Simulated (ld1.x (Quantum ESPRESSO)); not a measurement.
# Building the TM potential for plutonium (Pu) (PBEsol, fully relativistic).

The input file (ld1.x (Quantum ESPRESSO) 7.5):

```
&input
   title='Pu', zed=94., rel=2, dft='PBESOL', iswitch=3,
   config='[Rn] 5f6 6d0 7s2 7p0', rel_dist='average',
   nld=7, rlderiv=3.95, eminld=-6.0, emaxld=5.0, deld=0.02
 /
 &inputp
   pseudotype=2, tm=.true., lloc=-1, rcloc=1.10,
   nlcc=.true., rcore=0.75,
   file_pseudopw='Pu.UPF', file_wfcaegen='ae.wfc', file_wfcncgen='nc.wfc', file_beta='beta', file_chi='chi'
 /
4
6S  1  0   2.00   0.00  2.00  2.00  0.0
6P  2  1   6.00   0.00  2.05  2.05  0.0
6D  3  2   0.00   0.00  3.65  3.65  0.0
5F  4  3   6.00   0.00  1.05  1.05  0.0
 &test
   configts(1)='5f6 6s2 6p6 6d0 7s2 7p0'
 /
```

Command:

```bash
ld1.x < Pu.in > Pu.out
```

The program printed (shortened: banner, matrices, multipoles, cross overlaps and the repeated all-electron block are left out):

```
[... start of the log left out ...]
 classical turning point too close to mesh           7           1          -2
 classical turning point too close to mesh           5           3           3
 classical turning point too close to mesh           5           3          -4
 classical turning point too close to mesh           6           2           2
 classical turning point too close to mesh           6           2          -3
 classical turning point too close to mesh           7           1          -2
 state nlj           5           3   2.5000000000000000       not converged
 state nlj           5           3   3.5000000000000000       not converged
 state nlj           6           2   1.5000000000000000       not converged
 state nlj           6           2   2.5000000000000000       not converged
 state nlj           7           1  0.50000000000000000       not converged
 state nlj           7           1   1.5000000000000000       not converged
 state nlj           5           3   2.5000000000000000       not converged
 state nlj           5           3   3.5000000000000000       not converged
 state nlj           6           2   1.5000000000000000       not converged
 state nlj           6           2   2.5000000000000000       not converged
 state nlj           7           1  0.50000000000000000       not converged
 state nlj           7           1   1.5000000000000000       not converged
 classical turning point too close to mesh           5           3          -4
 classical turning point too close to mesh           5           3          -4
     Computing logarithmic derivative in   3.95695

       Warning: n=1, l=0 expected 0 nodes, found 1
       Setting wfc to zero for this iteration
       (This warning will only be printed once per wavefunction)

       Warning: n=2, l=1 expected 0 nodes, found 2
       Setting wfc to zero for this iteration
       (This warning will only be printed once per wavefunction)

 %%%%%%%%%%%%%%%%%%%%%%%%%%%%%%%%%%%%%%%%%%%%%%%%%%%%%%%%%%%%%%%%%%%%%%%%%%%%%%
     Error in routine run_pseudo (1):
     Errors in PS-KS equation
 %%%%%%%%%%%%%%%%%%%%%%%%%%%%%%%%%%%%%%%%%%%%%%%%%%%%%%%%%%%%%%%%%%%%%%%%%%%%%%

     stopping ...
```

The run stopped because the pseudo-atom solver did not find the valence states with the expected number of nodes, which is the usual sign of a ghost state.

The run took about 1.5 s on one core of a shared server CPU.
